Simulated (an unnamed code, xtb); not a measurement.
One start, two levels: C2H6OSi2, drawn as C1=C[SiH2][SiH2]O1.

```xyz
11

C      0.7443    -0.6504     0.9222
C      1.5903    -0.1793     0.0000
O      1.0982     0.5466    -1.0913
Si    -0.6182     0.7869    -1.1674
Si    -1.0431    -0.2998     0.6795
H      1.0980    -1.2143     1.7751
H      2.6534    -0.3567     0.0937
H     -0.9541     2.2134    -1.0507
H     -1.1909     0.1122    -2.3414
H     -1.5701     0.5744     1.7374
H     -1.8077    -1.5331     0.4427
```
Charge 0, spin multiplicity 1.

With GFN2-xTB (xtb) the first stationary point (minimum) lies 12.1 kcal/mol below the start; the intended bonds are there; point group Cs.

Problem. What does PBE0/def2-TZVP, restricted as run in the unnamed code give from the same start?

Solution. The same connectivity: the first stationary point (minimum) lies 10.4 kcal/mol below the start; the intended bonds are there; point group Cs.
Bond lengths (Å): C1–C2 1.341, C1–Si5 1.856, C1–H6 1.084, C2–O3 1.352, C2–H7 1.088, O3–Si4 1.695, Si4–Si5 2.336, Si4–H8 1.485, Si4–H9 1.485, Si5–H10 1.488, Si5–H11 1.488; angles (°): C2–C1–Si5 115.9, C2–C1–H6 117.6, Si5–C1–H6 126.4, C1–C2–O3 125.1, C1–C2–H7 123.3, O3–C2–H7 111.6, C2–O3–Si4 117.1, O3–Si4–Si5 94.2, O3–Si4–H8 107.7, O3–Si4–H9 107.7, Si5–Si4–H8 118.2, Si5–Si4–H9 118.2, H8–Si4–H9 108.8, C1–Si5–Si4 87.7 (the first ones only).  Bonds are judged by distance (1.2 times the sum of covalent radii, 1.32 for bridging hydrogen, 1.5 where pieces are held stiffly; atoms across a flat four-ring of two O, N, S or halogen bridges, and doubly bridged s-block atoms, are not joined).
